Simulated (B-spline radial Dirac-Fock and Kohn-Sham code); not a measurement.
**Subshell cross sections of Pa, photon energy 434 eV**

System: the free protactinium atom, configuration [Rn] 5f2 6d1 7s2.

Method: Dirac-Hartree-Slater photoionisation with all multipoles and Dirac-Fock thresholds. Computed with a radial B-spline solver. The asymmetry parameter β is from the dipole term alone. Kinetic energies are from the vacuum level. Open shells are spread statistically over j, without multiplet splitting.

```csv
subshell,electrons,binding (eV),kinetic (eV),σ (kb),β
4f5/2,6,372.5,61.51,567,1.45
4f7/2,8,362.6,71.45,1060,1.16
5s,2,317.6,116.4,43.8,0.97
5p1/2,2,253.0,181.0,35.6,-0.03
5p3/2,4,203.1,230.9,150,0.08
5d3/2,4,105.5,328.5,85.1,-0.50
5d5/2,6,98.05,336.0,148,-0.01
5f5/2,0.86,5.17,428.8,22.1,0.36
5f7/2,1.14,4.57,429.4,29.2,0.42
6s,2,53.04,381.0,12.9,1.37
6p1/2,2,32.54,401.5,7.66,0.19
6p3/2,4,24.11,409.9,28.4,0.51
6d3/2,0.4,4.64,429.4,0.783,-0.17
6d5/2,0.6,4.39,429.6,1.20,0.30
7s,2,5.15,428.9,1.44,1.42
```

Branching ratios of the spin-orbit partners (statistical value in brackets): 4f 1.87 (1.33), 5p 4.20 (2.00), 5d 1.74 (1.50), 5f 1.32 (1.33), 6p 3.71 (2.00), 6d 1.53 (1.50).

Run: 7.1 s of CPU time on 1 thread of Neoverse-V1 (shared host), peak memory 0.49 GiB.
